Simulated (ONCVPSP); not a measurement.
## Plane-wave convergence, ONCV potential for astatine (At)

```
Element                 : astatine
Generator               : ONCVPSP 4.0.1
Type                    : optimised norm-conserving Vanderbilt (ONCV)
Functional              : PBEsol
Relativity              : scalar-relativistic
Frozen core             : [Xe] 4f14
Valence charge          : 17
Reference configuration : 5d10 6s2 6p5
Partial waves           : 6s: rc 1.70 bohr, ncon 4, nbas 8, qcut 3.2 1/bohr, 1 projector; 6p: rc 2.30 bohr, ncon 5, nbas 9, qcut 3.6 1/bohr, 2 projectors, debl 1.8 Ha; 5d: rc 1.55 bohr, ncon 4, nbas 9, qcut 12.2 1/bohr, 2 projectors, debl 3.6 Ha; f scattering state at 0.35 Ha: rc 1.85 bohr, ncon 4, nbas 8, qcut 6.5 1/bohr, 2 projectors, debl 0.8 Ha
Local potential         : polynomial inside 1.40 bohr (lpopt 5, dvloc0 4 Ha)
Core correction         : Teter function fitted to the true core (icmod 2), fcfact 0.5
```

Task: For each optimised wave give the share of its norm inside rc, the residual kinetic energy above qcut (Ha) and the cutoffs (Ha) for errors of 10, 1, 0.1 and 0.01 mHa per electron.

Result:

```
         wave  norm inside rc  residual KE  10 mHa  1 mHa  0.1 mHa  0.01 mHa
           6s           0.370      2.1e-02     6.4   29.8     55.1      62.8
           6p           0.417      1.8e-03     3.9    7.7     38.1      47.6
p projector 2           0.119      5.6e-03     5.8   12.9     44.7      63.0
           5d           0.859      5.4e-09    25.8   32.9     39.6      45.8
d projector 2           0.080      3.4e-09    22.9   29.5     34.9      39.5
f projector 1           0.055      8.9e-05    10.9   16.5     21.0      67.2
f projector 2           0.283      1.6e-03    17.7   22.2     37.3      72.8
```

The occupied waves need 33 Ha and 55 Ha for 1 and 0.1 mHa. Note: ghosts flagged at negative energy: s at -65.7 eV; GHOST(+) flagged for p at 86.5 eV. A true bound ghost makes a file unfit for plane-wave use.

The ONCVPSP run behind this took 4.1 s of wall time on one thread (processor not recorded).
